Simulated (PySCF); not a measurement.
Computed data sheet: `C[Te](C)->[Al]([F])([F])[F]` (Al(TeMe2)F3)

Compound: Al(TeMe2)F3, C2H6AlF3Te.
Bonds: Al1–Te2, Al1–F11, Al1–F12, Al1–F13, Te2–C3, Te2–C4. Hydrogens: H5, H6, H7 on C3; H8, H9, H10 on C4.

From PBE0-D3(BJ)/def2-SVP geometry optimisation, gas phase, def2 core potentials past Kr (PySCF):

- Rotational constants A, B, C: 1.755, 0.826, 0.788 GHz

**B3LYP/def2-SVPD ground state, ΔSCF and vertical TDDFT (core frozen in the response) (PySCF)**

* Dipole moment: 6.07 D
* HOMO energy: -7.79 eV
* LUMO energy: -1.75 eV
* HOMO–LUMO gap: 6.04 eV
* Lowest singlet excitation: 4.97 eV (250 nm, f = 0.002)
* Strongest line among the 15 lowest singlet transitions: S3 at 6.41 eV (193 nm, f = 0.151)
* Lowest triplet excitation (Tamm–Dancoff): 4.51 eV
* Static isotropic polarisability: 85.9 au
* Vertical ionisation energy: 9.99 eV

From B3LYP/pcSseg-1 (pcSseg-2 on Al, def2-TZVP on Te) ground state and GIAO shieldings (PySCF):

* 13C chemical shifts (computed TMS as zero) by class: 8.9 (C3/C4) ppm
* 1H chemical shifts (computed TMS as zero) by class: 1.96 (H5/H6/H7/H8/H9/H10) ppm
* Isotropic shieldings of nuclei other than C and H, by class: 354 (F11/F12/F13), 498 (Al1) ppm

Monoisotopic mass (most abundant isotopes): 243.9299 u.

With B = h/(8π²I), that is 505.379 GHz u Å² over I, the principal moments of inertia are 287.9, 611.9 and 641.6 u Å² (most abundant isotopes); the inertial defect Ic − Ia − Ib is -258.2 u Å² (zero for a rigid planar frame, negative otherwise). No computed singlet falls in the visible range (750 to 380 nm, 1.65 to 3.26 eV); S1 lies 1.71 eV above its blue end. The polarisability is 12.74 Å³ as a volume (1 au = 0.148185 Å³). The vertical singlet–triplet gap S1 − T1 is 0.46 eV (TDDFT singlet less Tamm–Dancoff triplet; S1: HOMO→LUMO, weight 0.99; T1: HOMO→LUMO, weight 0.98). The largest Löwdin shares of the LUMO are 0.57 on Te2, 0.14 on C3 and 0.14 on C4.

Atoms past krypton carry effective core potentials; spin–orbit coupling is left out. Atoms bound to Te lack the heavy atom's spin–orbit term in their shielding, so their NMR values are less reliable. NMR classes are plain means over equivalent atoms (diastereotopic ones count apart unless rotation or inversion swaps them), as if these changed places fast; in this geometry the members of some classes differ.

Cost: 3 timed runs behind this (inputs of 13 atoms) took 54 s to 3.2 min of wall time each, on one thread of Intel Xeon at 2.7 GHz. For example: PBE0-D3(BJ)/def2-SVP geometry optimisation, 2.8 min; TDDFT B3LYP/def2-SVPD, 3.2 min. Each time covers all that its run computed. The hosts were shared, so the times are rough.
